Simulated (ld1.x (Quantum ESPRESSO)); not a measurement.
# PBE TM dataset for argon, scalar-relativistic all-electron reference.

| Property | Result |
| --- | --- |
| Element | Ar |
| Generator | ld1.x (Quantum ESPRESSO) 7.5 |
| Type | norm-conserving Troullier–Martins (Kleinman–Bylander form) |
| Functional | PBE |
| Relativity | scalar-relativistic |
| Frozen core | [Ne] |
| Valence charge | 8 |
| Reference configuration | 3s2 3p5.5 (charge +0.5) |
| Partial waves | 3s (bound): rc 1.15 bohr; 3p (bound): rc 1.35 bohr; 3d channel at 0.25 Ry: rc 1.05 bohr |
| Local potential | the d channel |
| Core correction | none |

All-electron outer shells of the reference configuration (PBE, scalar-relativistic, ld1.x):

```
shell  level (eV)  outermost node (bohr)  outermost maximum (bohr)
   3s      -30.29                   0.52                      1.17
   3p      -15.99                   0.49                      1.28
```

Q: Estimate the cutoffs (Ry, on a coarse ladder) from which the occupation-weighted sum of valence levels, in a spherical-Bessel basis at the reference potential, stays within 10 and 1 mRy of its value at 400 Ry.

A: 45 Ry and 90 Ry.

Q: Does the potential have ghost states?

A: Ghost state, extra bound levels that the all-electron valence spectrum of the same l lacks: s at -19.7 eV. A true bound ghost makes a file unfit for plane-wave use. The logarithmic derivative shows an extra or strongly shifted pseudo pole above the reference energy (s near -1.48 Ry).

Q: Which valence shell sets the plane-wave cutoff?

A: 3s: its level needs 80 Ry to come within 1 mRy, against 40 Ry for 3p.

Its largest configuration-test error is +4665 meV (3s2 3p2), which is poor. 1 of 6 tests not solved or not reliable. Not counted: 3s2 3p3 (solver errors, printed error -27.0 eV).

Time and hardware: the run behind this needed 1.9 s of wall time on one thread (processor not recorded).
